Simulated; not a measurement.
Problem. Spin polarisation of the 3p5 shell in neutral chlorine. Start: [Ne] 3s2 3p(up 2.5, down 2.5); electrons of 3p are moved from spin down to spin up, other shells keep equal spins. All-electron calculation, scalar-relativistic Kohn-Sham, LDA (Slater exchange, Perdew-Wang correlation), spin-polarised, spherical densities, finite nucleus; Fermi nuclear charge, rms radius of each element as measured or else 0.836 A^(1/3) + 0.57 fm. Program: a radial shooting solver on a logarithmic mesh with Libxc functionals. Estimate the energy gained and the exchange splitting at a moment of 1 Bohr magnetons.

Solution. At moment 1 the spin-polarisation energy is -0.197 eV and the 3p exchange splitting 0.788 eV, that is 0.788 eV per Bohr magneton; E = -I m^2/4 would give I = 0.787 eV.

Two timed runs behind this took 0.09 s of wall time each, on one thread (processor not recorded).
